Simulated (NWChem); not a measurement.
Molecule: CH₅AlCl₂O; SMILES of its parts CO.[Cl][AlH][Cl]

```xyz
10

Al    -0.2132     0.2376     0.5961
H     -0.4605     0.1468     2.1481
Cl     0.4259     2.1032    -0.2493
Cl    -1.4522    -0.9456    -0.6752
C      1.7741    -1.9544    -0.0945
O      1.5294    -0.5871     0.2475
H      1.3311    -2.1967    -1.0705
H      1.3001    -2.5680     0.6805
H      2.8563    -2.1403    -0.0919
H      2.0164     0.0337    -0.3186
```
Atoms are numbered in this order, from 1.

Program: NWChem. Pople sets run with spherical d functions. Geometry: optimised at PBE0/def2-SVP. Vzz is the largest principal value of the second derivative of the potential at the nucleus (NWChem prints the opposite sign); η is the asymmetry. Non-relativistic.

```json
[
 {"level": "CAM-B3LYP/6-31G*", "Vzz Al1 (a.u.)": "-0.508", "η Al1": "0.94", "Vzz Cl3 (a.u.)": "1.171", "η Cl3": "0.25", "Vzz Cl4 (a.u.)": "1.204", "η Cl4": "0.15", "Vzz O6 (a.u.)": "-1.697", "η O6": "0.68"},
 {"level": "PBE0/def2-SVP", "Vzz Al1 (a.u.)": "-0.541", "η Al1": "1.00", "Vzz Cl3 (a.u.)": "1.150", "η Cl3": "0.24", "Vzz Cl4 (a.u.)": "1.175", "η Cl4": "0.12", "Vzz O6 (a.u.)": "-1.750", "η O6": "0.69"},
 {"level": "PBE0/cc-pVTZ", "Vzz Al1 (a.u.)": "(withheld)", "η Al1": "0.96", "Vzz Cl3 (a.u.)": "(withheld)", "η Cl3": "0.27", "Vzz Cl4 (a.u.)": "(withheld)", "η Cl4": "0.17", "Vzz O6 (a.u.)": "-1.749", "η O6": "0.70"}
]
```

Some entries are withheld; supply them.


- PBE0/cc-pVTZ, Vzz Al1 (a.u.): 0.586
- PBE0/cc-pVTZ, Vzz Cl3 (a.u.): 1.122
- PBE0/cc-pVTZ, Vzz Cl4 (a.u.): 1.155
